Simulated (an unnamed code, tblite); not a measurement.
Species of one formula, C₈H₁₄NiO₆ (triplet), each relaxed with PBE-D4/def2-SVP in the unnamed code.

The xTB rows come from tblite. B3LYP takes the VWN-RPA correlation. Correlated methods freeze 19 core orbitals; core or outer-core shells of Ni are correlated, in sets that lack core-valence functions. Single mean-field runs in def2-TZVP are fitted with def2-universal-jkfit.

Run but left out: HF/STO-3G (A: ⟨S²⟩ 3.29, where a pure state has 2.00).

Other spin states weren't relaxed.

A: trans-Ni(MeOH)2(malonaldehydate)2 (C₈H₁₄NiO₆)

```tsv
atom	x (Å)	y (Å)	z (Å)
C1	-1.5113	-2.5482	0.4747
C2	1.4234	2.5338	0.7388
C3	-0.9389	0.5431	-2.9908
C4	0.2469	0.0480	-3.5732
C5	1.3418	-0.4672	-2.8474
C6	0.9533	-0.5926	2.4118
C7	-0.2049	-0.0396	3.0030
C8	-1.2722	0.5313	2.2736
Ni9	0.0226	0.0027	-0.3187
O10	-0.5877	-2.0266	-0.4809
O11	0.6461	2.0345	-0.3497
O12	-1.2362	0.6202	-1.7586
O13	1.4663	-0.5810	-1.5889
O14	1.2399	-0.6588	1.1772
O15	-1.3871	0.6307	1.0137
H16	0.2926	-2.4294	-0.3391
H17	-1.6979	-3.6292	0.2951
H18	-2.4586	-1.9952	0.3375
H19	-1.1659	-2.4008	1.5208
H20	-0.2467	2.4340	-0.3247
H21	1.6304	3.6185	0.6122
H22	2.3822	1.9837	0.7247
H23	0.9338	2.3624	1.7218
H24	-1.7179	0.9189	-3.7037
H25	0.3231	0.0642	-4.6700
H26	2.2122	-0.8244	-3.4568
H27	1.7123	-1.0213	3.1176
H28	-0.2804	-0.0543	4.0999
H29	-2.1213	0.9427	2.8801
```

B: cis-Ni(MeOH)2(malonaldehydate)2 (C8H14NiO6)

```xyz
29

C    -2.889   -1.004    0.088
C    -1.091    1.392   -2.497
C     1.683   -2.314    0.738
C     2.228   -2.381   -0.557
C     1.812   -1.581   -1.646
C    -0.404    1.444    2.499
C     0.857    2.081    2.425
C     1.741    1.980    1.335
Ni    0.066   -0.006    0.040
O    -1.551   -1.414   -0.203
O    -0.681    1.632   -1.149
O     0.776   -1.526    1.172
O     0.940   -0.662   -1.648
O    -0.930    0.662    1.653
O     1.600    1.294    0.267
H    -1.201   -1.929    0.556
H    -3.569   -1.882    0.140
H    -3.222   -0.358   -0.748
H    -2.940   -0.419    1.029
H     0.220    2.024   -1.153
H    -1.228    2.349   -3.045
H    -2.069    0.874   -2.454
H    -0.370    0.740   -3.032
H     2.081   -3.049    1.483
H     3.009   -3.132   -0.745
H     2.311   -1.787   -2.628
H    -1.013    1.662    3.414
H     1.152    2.727    3.264
H     2.682    2.583    1.401
```

Q: Estimate their order by electronic energy at RPA@PBE/def2-TZVP, counted from the lowest.

A: A (0.0) < B (4.4), in kJ/mol.

Q: Do the other levels pick the same lowest one?

A: Not GFN1-xTB, GFN2-xTB, PBE-D4/def2-SVP, PBE-D4/def2-TZVP, PBE0-D4/def2-SVP. Energies above each level's lowest (kJ/mol):

| level | A | B |
| --- | --- | --- |
| GFN1-xTB | 10.1 | 0.0 |
| GFN2-xTB | 12.4 | 0.0 |
| HF/def2-TZVP | 0.0 | 2.5 |
| PBE-D4/def2-SVP | 3.9 | 0.0 |
| PBE-D4/def2-TZVP | 2.8 | 0.0 |
| r2SCAN-D4/def2-TZVP | 0.0 | 2.2 |
| B3LYP-D4/def2-TZVP | 0.0 | 0.2 |
| PBE0-D4/def2-SVP | 0.9 | 0.0 |
| PBE0-D4/def2-TZVP | 0.0 | 1.1 |
| RPA@PBE/def2-TZVP | 0.0 | 4.4 |
| MP2/def2-TZVP | 0.0 | 5.6 |
Point groups (tolerance 0.1 Å): A C2, B C2. A and B have the same bonds, so they are conformers or stereoisomers.

Time and hardware: 20 timed runs behind this (inputs of 29 atoms), on 1 to 2 threads of AMD EPYC 7R13, plus one NVIDIA H100 GPU for 16 of the runs. Among them: PBE-D4/def2-SVP single point in the unnamed code (2 runs), 3.6 to 3.8 s each on one NVIDIA H100 GPU, with 2 threads; PBE0-D4/def2-TZVP single point in the unnamed code (2 runs), 5 to 5.5 s each on one NVIDIA H100 GPU, with 2 threads; PBE0-D4/def2-SVP single point in the unnamed code (2 runs), 4.5 to 6 s each on one NVIDIA H100 GPU, with 2 threads; r2SCAN-D4/def2-TZVP single point in the unnamed code (2 runs), 6.5 s each on one NVIDIA H100 GPU, with 2 threads; MP2/def2-TZVP single point in the unnamed code (2 runs), 7.5 to 8 s each on one NVIDIA H100 GPU, with 2 threads. Each time covers all that its run computed. The hosts and some GPUs were shared with other jobs. The unnamed code was a development build.
